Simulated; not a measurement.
Program: an electronic-structure code.

The input (input.yaml):

```yaml
crystal:
  periodic: [false, false, false]
  atoms:
    - { symbol: Cl, position_ang: [-0.499933, -1.619674, 1.639606] }
    - { symbol: C, position_ang: [0.467124, -0.671453, 0.445635] }
    - { symbol: O, position_ang: [0.16927, -0.867859, -0.874742] }
    - { symbol: Ge, position_ang: [-0.304912, 0.892323, -0.38688] }
    - { symbol: H, position_ang: [1.524599, -0.734897, 0.741583] }
    - { symbol: H, position_ang: [-1.826127, 1.046642, -0.411551] }
    - { symbol: H, position_ang: [0.531378, 1.887019, -1.199151] }
basis:
  gaussian: { orbitals: def2-SVP }
hamiltonian:
  xc: b3lyp
neb:
  order_check: false
  images: 5
  f_tol: 0.05
  max_iterations: 8
  final_atoms:
    - { symbol: Cl, position_ang: [-0.50735719, -1.17630622, 1.73395966] }
    - { symbol: C, position_ang: [0.27258377, -0.3324621, 0.35746366] }
    - { symbol: O, position_ang: [-0.55060791, -0.41930478, -0.83526871] }
    - { symbol: Ge, position_ang: [-0.09533427, 1.63653298, 0.05453047] }
    - { symbol: H, position_ang: [1.2294338, -0.82615104, 0.1561418] }
    - { symbol: H, position_ang: [-1.44444752, -0.69506414, -0.57272818] }
    - { symbol: H, position_ang: [1.15712832, 1.7448563, -0.9395987] }
  initial_path: idpp
  optimiser: bfgs
```

Command:

```bash
$ dft run input.yaml --threads 2 --pin off --max-ram 3072MiB --backend cpu --events-out ev --progress --plain --runs-dir out
```

Problem. What does the program answer?

Solution. The program refused the input.

```
Error: YAML parse error: error: line 29 column 14: unknown variant `bfgs`, expected one of quadratic_models, fire, lbfgs
  --> <input>:29:14
   |
27 |     - { symbol: H, position_ang: [1.15712832, 1.7448563, -0.9395987] }
28 |   initial_path: idpp
29 |   optimiser: bfgs
   |              ^ unknown variant `bfgs`, expected one of quadratic_models, fire, lbfgs
```

The B3LYP/def2-SVP path search behind this (7 atoms in its input) lasted 0.02 s of wall time on 2 threads of Arm Neoverse V1. The host was shared, and the program was a development build.
